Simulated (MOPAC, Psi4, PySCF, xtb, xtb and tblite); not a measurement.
Two geometries of 2-phenylpyridine, C₁₁H₉N, SMILES c1ccc(-c2ccccn2)cc1, singlet, relaxed at GFN2-xTB with one dihedral held; other torsions can differ between them too.

Structure A

```
21

C     -3.4340    -0.3740     0.0934
C     -2.8324     0.8602     0.2732
C     -1.4557     0.9774     0.2092
C     -0.6690    -0.1414    -0.0418
C      0.8017    -0.0245    -0.0718
C      1.4303     0.8564    -0.9523
C      2.8096     0.9547    -0.9232
C      3.5153     0.1850    -0.0107
C      2.7966    -0.6521     0.8287
N      1.4810    -0.7560     0.8049
C     -1.2770    -1.3824    -0.1954
C     -2.6540    -1.4947    -0.1394
H     -4.5095    -0.4631     0.1416
H     -3.4375     1.7334     0.4695
H     -0.9842     1.9389     0.3559
H      0.8419     1.4355    -1.6482
H      3.3272     1.6219    -1.5981
H      4.5915     0.2343     0.0481
H      3.2962    -1.2707     1.5637
H     -0.6603    -2.2523    -0.3642
H     -3.1210    -2.4598    -0.2711
```

Structure B

```
21

C      3.4372    -0.4121     0.0847
C      2.8796     0.8404     0.2797
C      1.5075     1.0071     0.2456
C      0.6695    -0.0817     0.0126
C     -0.7945     0.0463    -0.0210
C     -1.4725     1.1082     0.5834
C     -2.8528     1.1533     0.5093
C     -3.5251     0.1416    -0.1583
C     -2.7674    -0.8811    -0.7097
N     -1.4531    -0.9316    -0.6436
C      1.2427    -1.3366    -0.1936
C      2.6134    -1.4999    -0.1560
H      4.5096    -0.5380     0.1155
H      3.5184     1.6937     0.4573
H      1.0943     1.9960     0.3774
H     -0.9339     1.8745     1.1183
H     -3.3980     1.9650     0.9704
H     -4.6006     0.1418    -0.2415
H     -3.2371    -1.7051    -1.2326
H      0.5888    -2.1736    -0.3818
H      3.0437    -2.4782    -0.3140
```

Q: Which is lower in energy at the level PBE0-D3(BJ)/def2-SVP // GFN2-xTB (Psi4 1.11), and by how much?

A: B is lower, by 3.04 kcal/mol (dihedral C3–C4–C5–N10: 120° in A, 160° in B).

E(B) − E(A) in kcal/mol at the other levels, on the same two geometries: GFN2-xTB (xtb and tblite) -1.40; PBE0/def2-SVP // GFN2-xTB (Psi4) -3.00; PBE/def2-SVP // GFN2-xTB (Psi4) -3.29; PBE-D3(BJ)/def2-SVP // GFN2-xTB (Psi4) -3.35; AM1, restricted, heats of formation // GFN2-xTB (MOPAC) 0.96; PM6, restricted, heats of formation // GFN2-xTB (MOPAC) 0.41; GFN1-xTB // GFN2-xTB (xtb) -2.10; restricted B3LYP/6-31G*, spherical d, density fitting // GFN2-xTB (PySCF) -2.65; restricted Hartree-Fock/6-31G*, spherical d, density fitting // GFN2-xTB (PySCF) -1.41; restricted B3LYP/6-311+G**, spherical d, density fitting // GFN2-xTB (PySCF) -1.92; restricted LDA (SVWN5)/6-31G*, spherical d, density fitting // GFN2-xTB (PySCF) -4.18.
